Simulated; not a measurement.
Gas-phase electronic energies from the program, PBE0-D4/def2-TZVP geometries. CCSD(T)/CBS adds triple-zeta CCSD(T) − MP2 to the extrapolated MP2 energy (def2 sets, frozen cores). Functionals use def2-TZVPP. For Br outer-core shells are correlated without core-valence functions, which leaves a few kJ/mol of doubt a bond. Scalar relativity is left out up to krypton. Each species was taken in one conformer, which may not be the lowest.

Reaction (substitution at a C–C bond): `CC(F)([SiH3])Br` + `F[SiH](S)S` → `CS[SiH](F)S` + `FC([SiH3])Br`

Task: Is it downhill or uphill in electronic energy at CCSD(T)/CBS, and by how much? (An estimate is asked.)

Result: the program gave: Uphill: ΔE = +0.33 eV.

Task: What do these levels give: PBE-D4, PBE0-D4, ωB97X-V, ωB97M-V, PBE, PBE0, MP2/def2-TZVPP, CCSD/def2-TZVPP, HF/def2-QZVPP, MP2/def2-QZVPP, MP2/CBS(def2), CCSD/CBS(def2)? (Best estimate.)

Result: Computed: PBE-D4 0.27, PBE0-D4 0.29, ωB97X-V 0.30, ωB97M-V 0.32, PBE 0.27, PBE0 0.28, MP2/def2-TZVPP 0.35, CCSD/def2-TZVPP 0.34, HF/def2-QZVPP 0.26, MP2/def2-QZVPP 0.34, MP2/CBS(def2) 0.33, CCSD/CBS(def2) 0.32 eV.

Largest T1 diagnostic among the species: 0.012.

In def2-TZVPP, CCSD(T) changes the Hartree–Fock value by +0.07 eV (the triples alone add +0.00 eV) and MP2 changes it by +0.08 eV.

Wall times of runs on species here (7 to 11 atoms): PBE-D4/def2-TZVPP single point (4 runs), 1.9 to 4.2 s each; PBE0-D4/def2-TZVP vibrational analysis (2 runs), 1.8 to 2.7 min each. They ran on 2 to 4 threads of various AMD EPYC and Arm Neoverse processors. The hosts were shared, and the program was a development build.
